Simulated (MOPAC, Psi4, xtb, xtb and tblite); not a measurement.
Relaxed torsion scan: SMILES [SiH3]O[SiH2]c1cccs1. Scanned: dihedral O2–Si3–C4–S8; all other coordinates were relaxed at GFN2-xTB. Points at φ and −φ are mirror images. Heavy atoms are numbered in the order of the SMILES [SiH3]O[SiH2]c1cccs1, hydrogens after them in the order of the atoms that carry them; the mirror image has the same energies with the sign of each dihedral reversed.

Methods: GFN2-xTB (xtb and tblite); GFN1-xTB // GFN2-xTB (xtb); PM6, restricted, heats of formation // GFN2-xTB (MOPAC); PBE-D3(BJ)/def2-SVP // GFN2-xTB (Psi4).

Energies relative to the lowest point of each profile, in kJ/mol; the last columns give the difference from PBE-D3(BJ):

```
φ / °  GFN2-xTB  GFN1-xTB  PM6  PBE-D3(BJ)/def2-SVP  GFN2-xTB − PBE-D3(BJ)/def2-SVP  GFN1-xTB − PBE-D3(BJ)/def2-SVP  PM6 − PBE-D3(BJ)/def2-SVP
-----  --------  --------  ---  -------------------  ------------------------------  ------------------------------  -------------------------
-165        0.5       0.9  3.7                  4.3                            -3.8                            -3.4                       -0.6
-150        1.7       3.4  4.3                  3.6                            -1.8                            -0.1                        0.8
-135        3.4       6.4  4.7                  2.8                             0.6                             3.7                        2.0
-120        4.8       6.7  2.7                  1.9                             2.9                             4.8                        0.8
-105        5.6       5.9  0.9                  0.9                             4.7                             5.0                        0.0
-90         5.5       4.9  0.0                  0.3                             5.2                             4.6                       -0.3
-75         4.9       5.2  1.3                  0.0                             4.9                             5.2                        1.3
-60         4.0       4.8  2.4                  0.3                             3.8                             4.5                        2.2
-45         3.4       3.1  2.6                  1.1                             2.3                             2.0                        1.5
-30         3.2       1.6  2.5                  2.5                             0.7                            -0.9                        0.0
-15         3.2       0.7  2.4                  4.0                            -0.8                            -3.3                       -1.6
0           3.2       0.4  2.3                  4.6                            -1.4                            -4.2                       -2.4
15          3.2       0.7  2.4                  4.0                            -0.8                            -3.3                       -1.6
30          3.2       1.6  2.5                  2.5                             0.7                            -0.9                        0.0
45          3.4       3.1  2.6                  1.1                             2.3                             2.0                        1.5
60          4.0       4.8  2.4                  0.3                             3.8                             4.5                        2.2
75          4.9       5.2  1.3                  0.0                             4.9                             5.2                        1.3
90          5.5       4.9  0.0                  0.3                             5.2                             4.6                       -0.3
105         5.6       5.9  0.9                  0.9                             4.7                             5.0                        0.0
120         4.8       6.7  2.7                  1.9                             2.9                             4.8                        0.8
135         3.4       6.4  4.7                  2.8                             0.6                             3.7                        2.0
150         1.7       3.4  4.3                  3.6                            -1.8                            -0.1                        0.8
165         0.5       0.9  3.7                  4.3                            -3.8                            -3.4                       -0.6
180         0.0       0.0  3.4                  4.4                            -4.4                            -4.4                       -1.0
```

GFN2-xTB is furthest from PBE-D3(BJ)/def2-SVP at -90 (5.2 kJ/mol, above); its mean absolute difference over the points is 2.9 kJ/mol.

GFN1-xTB is furthest from PBE-D3(BJ)/def2-SVP at -75 (5.2 kJ/mol, above); its mean absolute difference over the points is 3.5 kJ/mol.

PM6 is furthest from PBE-D3(BJ)/def2-SVP at 0 (-2.4 kJ/mol, below); its mean absolute difference over the points is 1.1 kJ/mol.
